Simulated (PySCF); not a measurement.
Isomers of C10H26N2Si, mass 202.187 u with the commonest isotopes. Theory: PBE0-D3(BJ)/def2-SVP geometry optimisation, gas phase (PySCF 2.14.0). One conformer each, none proved a minimum here; rigid rotors.

**Question.** Order these by rotational constant C, largest first.
A. SiMe2(NEt2)2, `CCN(CC)[Si](C)(C)N(CC)CC`
B. `CC[Si](CC)(NC(C)C)NC(C)C` (SiEt2(NHiPr)2)
C. `C[Si](NC(C)(C)C)(C)NC(C)(C)C` (SiMe2(NHtBu)2)

**Answer.** A (455.7 MHz), B (432.7 MHz), C (374.6 MHz).

**Question.** Order these by radius of gyration √(Σ m r²/M), smallest first.
A. SiMe2(NHtBu)2, `CC(C)(C)N[Si](C)(C)NC(C)(C)C`
B. SiEt2(NHiPr)2, `C([Si](NC(C)C)(NC(C)C)CC)C`
C. SiMe2(NEt2)2, `CCN(CC)[Si](C)(C)N(CC)CC`

**Answer.** C (2.598 Å), B (2.659 Å), A (2.753 Å).

**Question.** Order these by dipole moment, smallest first.
A. `CC[Si](CC)(NC(C)C)NC(C)C` (SiEt2(NHiPr)2)
B. SiMe2(NHtBu)2, `CC(N[Si](NC(C)(C)C)(C)C)(C)C`
C. `CCN(CC)[Si](C)(C)N(CC)CC` (SiMe2(NEt2)2)

**Answer.** C (0.08 D), B (0.32 D), A (0.93 D).

```json
{"SMILES": "CCN(CC)[Si](C)(C)N(CC)CC", "point group": "near C2", "Ia (u·Å²)": "673.06", "Ib (u·Å²)": "948.01", "Ic (u·Å²)": "1108.99", "κ": "-0.48", "μa (D)": "0.01", "μb (D)": "0.01", "μc (D)": "0.08"}
{"SMILES": "CC(C)(C)N[Si](C)(C)NC(C)(C)C", "point group": "C1", "Ia (u·Å²)": "506.15", "Ib (u·Å²)": "1210.33", "Ic (u·Å²)": "1349.16", "κ": "-0.86", "μa (D)": "0.08", "μb (D)": "0.01", "μc (D)": "0.31"}
{"SMILES": "CC[Si](CC)(NC(C)C)NC(C)C", "point group": "C1", "Ia (u·Å²)": "774.60", "Ib (u·Å²)": "915.97", "Ic (u·Å²)": "1167.92", "κ": "0.08", "μa (D)": "0.02", "μb (D)": "0.28", "μc (D)": "0.89"}
```

Time and hardware: 3 timed runs behind this (PBE0-D3(BJ)/def2-SVP geometry optimisation; inputs of 39 atoms) needed 5.7 to 15 min of wall time each, on 2 threads of various AMD EPYC and Intel Xeon processors. The hosts were shared, so the times are rough.
